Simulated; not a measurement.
Consider the ligand exchange at a Ga–N bond: `CC[N](C)[GaH][CH3]` + NH₃ → `[CH3][GaH][NH2]` + ethylmethylamine.

Computed with an electronic-structure code on PBE0-D4/def2-TZVP structures; ΔE is electronic, products minus reactants. CCSD(T)/CBS is the MP2 limit (def2-TZVPP, def2-QZVPP) plus CCSD(T) − MP2 in def2-TZVPP, frozen cores. This one scheme is used for every species. Functionals use def2-TZVPP. For Ga outer-core shells are correlated without core-valence functions, which leaves a few kJ/mol of doubt a bond. Scalar relativity is left out up to krypton. One conformer a species, not always the lowest.

CCSD(T)/CBS gives +2.6 kJ/mol.

Problem. Another level gave -0.6 kJ/mol. Which?
A. BLYP/def2-TZVPP
B. r2SCAN0/def2-TZVPP
C. r2SCAN-D4/def2-TZVPP
D. RPA@PBE/def2-TZVPP

Solution. C. r2SCAN-D4 -0.6, RPA@PBE/def2-TZVPP 5.9, r2SCAN0 -6.2, BLYP -10.4 kJ/mol.

Largest T1 diagnostic among the species: 0.013.

From BLYP to BHLYP (50 % exact exchange), in def2-TZVPP and without D4, ΔE moves by −3.3 kJ/mol. In def2-TZVPP, CCSD(T) changes the Hartree–Fock value by +26.1 kJ/mol (the triples alone add +4.4 kJ/mol) and MP2 changes it by +28.3 kJ/mol.

CCSD(T)/CBS has its own doubt, a few kJ/mol and more with outer-core shells, so smaller differences from it don't rank the levels.

Wall-clock times of runs on species here (4 to 18 atoms): PBE0-D4/def2-TZVPP single point (4 runs), 0.46 to 13 s each on 2 to 4 threads, plus one NVIDIA H100 GPU for one of the runs; PBE0-D4/def2-TZVP vibrational analysis (3 runs), 7.5 s to 2.1 min each on 2 to 4 threads. The processor was AMD EPYC 7R13 (where recorded). Some hosts and some GPUs were shared with other jobs. The program was a development build.
